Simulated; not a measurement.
Dispersion coefficients C6 (hartree bohr^6) between ground-configuration atoms and ions, from the Casimir-Polder integral (3/pi) of alpha_A(iw) alpha_B(iw). Calculated with a radial shooting solver on a logarithmic mesh with Libxc functionals: scalar-relativistic Kohn-Sham, LDA (Slater exchange, VWN5 correlation), spin-polarised, spherical densities, finite nucleus; open shells are filled with parallel spins first (spin-orbit coupling, left out, can overturn this in heavy ions); Fermi nuclear charge, rms radius of each element as measured or else 0.836 A^(1/3) + 0.57 fm. Response by self-consistent Sternheimer equations with the Hartree and adiabatic LDA kernel, the relativistic mass of each level held fixed and spin-orbit coupling left out. For heavy and open-shell atoms this level of theory can miss by tens of per cent.

\begin{tabular}{lrrrrrrrr}
C6 & Sm & Gd & Ta+ & Cr+ & Nd+ & Sr & Cm & W+ \\ \hline
Sm & 2769 &  &  &  &  &  &  &  \\
Gd & 2408 & 2109 &  &  &  &  &  &  \\
Ta+ & 883.6 & 794.6 & 332.8 &  &  &  &  &  \\
Cr+ & 343.4 & 310.6 & 134.4 & 55.22 &  &  &  &  \\
Nd+ & 1448 & 1271 & 487.0 & 192.3 & 770.0 &  &  &  \\
Sr & 2760 & 2393 & 867.1 & 335.4 & 1436 & 2755 &  &  \\
Cm & 2270 & 2000 & 772.6 & 304.6 & 1210 & 2250 & 1907 &  \\
W+ & 795.4 & 718.9 & 307.2 & 125.0 & 442.4 & 778.5 & 702.6 & 284.7 \\
\end{tabular}

Static polarisabilities (bohr^3): Sm ([Xe] 4f6 6s2) 174.4, Gd ([Xe] 4f7 5d1 6s2) 140.0, Ta+ ([Xe] 4f14 5d3 6s1) 39.02, Cr+ ([Ar] 3d5) 14.57, Nd+ ([Xe] 4f4 6s1) 83.85, Sr ([Kr] 5s2) 178.3, Cm ([Rn] 5f7 6d1 7s2) 127.2, W+ ([Xe] 4f14 5d4 6s1) 33.41. The combination rule 2 Ca Cb / ((alpha_b/alpha_a) Ca + (alpha_a/alpha_b) Cb) gives 2761 for Sm-Sr, against 2760 from the integral.

Timing: 8 timed runs behind this needed 0.52 to 4 s of wall time each (median 1.5 s), on one thread (processor not recorded).
